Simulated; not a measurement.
`C[O][In]([OH])[SH]` + NH₃ → `C[O][In]([NH2])[SH]` + H₂O  (ligand exchange at the In–O bond)

Calculated with an electronic-structure code (gas phase, PBE0-D4/def2-TZVP geometries, no zero-point term in ΔE). CCSD(T)/CBS adds triple-zeta CCSD(T) − MP2 to the extrapolated MP2 energy (def2 sets, frozen cores). This one scheme is used for every species. Functionals use def2-TZVPP. B3LYP here is the variant with VWN-RPA as its local correlation; programs differ in this. def2 core potentials past Kr. For In outer-core shells are correlated without core-valence functions, which leaves a few kJ/mol of doubt a bond. Each species was taken in one conformer, which may not be the lowest.

```tsv
level	ΔE (eV)
B3LYP-D4	0.20
B3LYP	0.24
MP2/def2-TZVPP	0.15
MP2/CBS(def2)	0.14
```

Question: What does CCSD(T)/CBS give? (Estimate.)

Answer: The calculation gave: +0.15 eV. The listed levels differ from it by 0.05, 0.09, 0.00, -0.01 eV.

Largest T1 diagnostic among the species: 0.016.

From PBE to PBE0 (25 % exact exchange), in def2-TZVPP and without D4, ΔE moves by −0.04 eV. In def2-TZVPP, CCSD(T) changes the Hartree–Fock value by −0.07 eV (the triples alone add −0.00 eV) and MP2 changes it by −0.08 eV.

CCSD(T)/CBS has its own doubt, a few kJ/mol and more with outer-core shells, so smaller differences from it don't rank the levels.

Wall times of runs on species here (3 to 11 atoms): PBE0-D4/def2-TZVPP single point (4 runs), 0.2 to 8.5 s each on 2 to 4 threads; PBE0-D4/def2-TZVP relaxation (4 runs), 0.8 s to 4 min each on 2 to 4 threads, plus one NVIDIA H100 GPU for one of the runs. The processor was AMD EPYC 7R13 (where recorded). Some hosts and some GPUs were shared, so the times are rough. The program was a development build.
